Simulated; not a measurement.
Species: the gold ion Au2+. Configuration: [Kr] 4d10 4f14 5s2 5p5 5d9 6s1 (not the ground configuration).

Calculated with a radial shooting solver on a logarithmic mesh with Libxc functionals: scalar-relativistic Kohn-Sham, SCAN, spin-polarised, spherical densities, finite nucleus; open shells are filled with parallel spins first (spin-orbit coupling, left out, can overturn this in heavy ions); meta-GGA in the generalised Kohn-Sham scheme; Fermi nuclear charge, rms radius 5.4371 fm.

Energy parts (hartree):
part                       energy
total                 -19007.1644
kinetic                21256.4577
electron-nucleus      -47208.3199
Hartree                 7307.3553
exchange-correlation    -362.6576

Orbitals (lengths in bohr, moments of r in powers of bohr; r(90%) holds 90 % of the orbital's charge):
orbital  occ.  eigenvalue (hartree)  r(90%)
1s up       1             -2971.924  0.0308
1s down     1             -2971.917  0.0308
2s up       1             -526.3004   0.110
2s down     1             -526.2939   0.110
2p up       3             -455.0779   0.105
2p down     3             -455.0697   0.105
3s up       1             -125.4987   0.269
3s down     1             -125.4937   0.269
3p up       3             -104.7203   0.277
3p down     3             -104.7139   0.277
3d up       5             -82.46006   0.260
3d down     5             -82.45159   0.260
4s up       1             -28.30307   0.583
4s down     1             -28.29099   0.583
4p up       3             -21.45764   0.628
4p down     3             -21.44721   0.628
4d up       5             -13.20397   0.684
4d down     5             -13.19172   0.683
4f up       7              -4.07807   0.799
4f down     7              -4.06142   0.797
5s up       1              -5.11329    1.32
5s down     1              -5.00227    1.31
5p up       3              -3.28247    1.53
5p down     2              -3.16125    1.53
5d up       5              -1.18982    2.18
5d down     4              -1.10415    2.20
6s up       1              -0.93016    3.37

The highest occupied level is 6s up at -25.311 eV. Spin moment in Bohr magnetons: 3. The electron density at the nucleus is 2.301e+06 e/bohr^3 (large components only). The density falls to 0.001 e/bohr^3 at r = 3.69 bohr. Summed over all electrons, <r^2> = 45.05 bohr^2, which gives a Langevin (diamagnetic) susceptibility term of -35.7 x 10^-6 cm^3/mol. The spin density at the nucleus is 179.0 e/bohr^3 (1s -0.8, 2s 0.4, 3s 3.2, 4s 7.9, 5s -37.5, 6s 205.9).

Empty levels of this run are not shown, since the potential may be unsettled where no density lies.

Time and hardware: the calculation behind this took 0.26 s of wall time on one thread of Intel Xeon Platinum 8375C. The host was shared with other jobs, which can slow a run.
